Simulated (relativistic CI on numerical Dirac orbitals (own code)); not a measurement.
Ra XXIX: sensitivity of the levels to the model

Base calculation: Dirac-Coulomb-Breit CI, KLI orbitals optimised for each configuration, QED by a radiative potential, unscaled Slater integrals.

Configurations in the expansion (outside the closed core [Kr]): 4d¹⁰4f¹⁴, 4d¹⁰4f¹³5s, 4d¹⁰4f¹²5s², 4d¹⁰4f¹³5p, 4d¹⁰4f¹²5s5p, 4d¹⁰4f¹²5p², 4d¹⁰4f¹²5s5d, 4d¹⁰4f¹³5d, 4d¹⁰4f¹²5p5d, 4d⁹4f¹³5s², 4d⁹4f¹⁴5s, 4d¹⁰4f¹³5f, 4d⁹4f¹³5s5p, 4d¹⁰4f¹³6s, 4d¹⁰4f¹²5d², 4d¹⁰4f¹³6p. Levels of other configurations are missing.

Variants: (1) non-relativistic limit; (2) one mean potential for all configurations. Shifts of the energy above 4d¹⁰4f¹⁴ ¹S0, in cm⁻¹, for the lowest level and the first level of each name with at least 55 % of one term (blank where a level changes its place among those of its configuration and J or its character, or is not in the variant):

| Level | Base | Δ(1) | Δ(2) |
| --- | --- | --- | --- |
| 4d¹⁰4f¹⁴ ¹S0 | 0 | 0 | 0 |
| 4d¹⁰4f¹³5s ³F°4 | 870157 | +794135 | -9281 |
| 4d¹⁰4f¹³5s ³F°2 | 938444 | +725847 | -9285 |
| 4d¹⁰4f¹³5p ³D3 | 1357562 | +700855 | -9309 |
| 4d¹⁰4f¹³5p ³G3 | 1427606 | +642870 | -9256 |
| 4d¹⁰4f¹²5s² ³H6 | 1796625 | +1599204 | +3534 |
| 4d¹⁰4f¹³5p ³G5 | 1799551 | +270925 | -9160 |
| 4d¹⁰4f¹²5s² ³F4 | 1809692 |  | +3331 |
| 4d¹⁰4f¹³5p ³F4 | 1822940 |  | -9114 |
| 4d¹⁰4f¹³5p ³D1 | 1855266 | +203151 | -9125 |
| 4d¹⁰4f¹²5s² ³H5 | 1861076 | +1534753 | +4434 |
| 4d¹⁰4f¹²5s² ³F3 | 1878777 | +1533997 | +4255 |
| 4d¹⁰4f¹²5s² ³P0 | 1912395 | +1562447 | +2655 |
| 4d¹⁰4f¹²5s² ³P2 | 1915405 |  | +3937 |

At this charge energies of transitions that change n are usually good to better than 1 %, and those within a shell (Δn = 0) to a few per cent.

Ionisation energy from the two ground configurations alone: base 1022.64 eV. The NIST ASD value (theoretical) is 970 eV. The gap of more than 2 % comes from missing correlation, or from a tabulated value that is itself an estimate.

LS names give the leading component of a level, which can be under half, so a name can repeat, a term be missing and a line seem to break the LS rules.

Cost: 3 timed runs behind this took 1.3 to 1.6 s of wall time each, on one thread (processor not recorded).
